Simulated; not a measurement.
SiEt2(OEt)2 (C₈H₂₀O₂Si). The state is a triplet with charge 0. Geometry PBE-D4/def2-SVP, that of the neutral singlet; atoms count from 1.

```xyz
31

Si   -0.070    0.171   -0.275
C     0.295    1.755   -1.228
C     0.026    3.061   -0.463
H    -0.276    1.731   -2.184
H     1.367    1.695   -1.520
H     0.334    3.952   -1.048
H    -1.049    3.184   -0.218
H     0.580    3.075    0.497
C    -1.896   -0.318   -0.200
C    -2.813    0.699    0.494
H    -1.942   -1.303    0.318
H    -2.250   -0.519   -1.236
H    -3.854    0.326    0.589
H    -2.451    0.941    1.515
H    -2.861    1.657   -0.064
O     0.535    0.435    1.269
C     0.557   -0.550    2.295
C     1.333   -0.015    3.487
H    -0.484   -0.811    2.606
H     1.025   -1.489    1.917
H     1.361   -0.760    4.308
H     2.375    0.225    3.194
H     0.865    0.914    3.872
O     0.815   -1.127   -0.896
C     0.642   -1.714   -2.174
C     1.667   -2.821   -2.364
H    -0.389   -2.130   -2.284
H     0.761   -0.948   -2.980
H     1.556   -3.299   -3.359
H     2.695   -2.415   -2.281
H     1.545   -3.600   -1.585
```

Single mean-field runs in def2-TZVP are fitted with def2-universal-jkfit. At PBE0-D4/def2-TZVP a singlet of charge 0 lies 6.95 eV below the triplet at the same geometry.

Question: Estimate the Mulliken populations of the heavy atoms from the PBE0/def2-TZVP orbitals of the program.

Answer: 
| atom | charge (e) | spin (α − β) |
| --- | --- | --- |
| Si1 | 0.26 | 0.43 |
| C2 | 0.00 | -0.05 |
| C3 | -0.18 | -0.16 |
| C9 | 0.15 | -0.03 |
| C10 | 0.06 | -0.41 |
| O16 | -0.26 | 0.11 |
| C17 | 0.02 | -0.08 |
| C18 | -0.34 | -0.01 |
| O24 | -0.27 | 0.15 |
| C25 | -0.04 | -0.05 |
| C26 | -0.35 | 0.00 |
Mulliken values depend strongly on the basis.

Question: Where does the spin sit?

Answer: Summed by element: Si 0.43, C -0.80, H 2.12, O 0.25, of 2 unpaired in all. Largest on single atoms: Si1 0.43, C10 -0.41, H11 0.33.

Question: And the Mayer bond orders between heavy atoms (over 0.3)?

Answer: Si1–C2 0.59 (1.88 Å); Si1–C9 0.38 (1.89 Å); Si1–O16 1.14 (1.68 Å); Si1–O24 1.18 (1.69 Å); C2–C3 1.11 (1.54 Å); C9–C10 1.35 (1.54 Å); O16–C17 0.94 (1.42 Å); C17–C18 1.03 (1.52 Å); O24–C25 0.94 (1.42 Å); C25–C26 1.03 (1.52 Å).
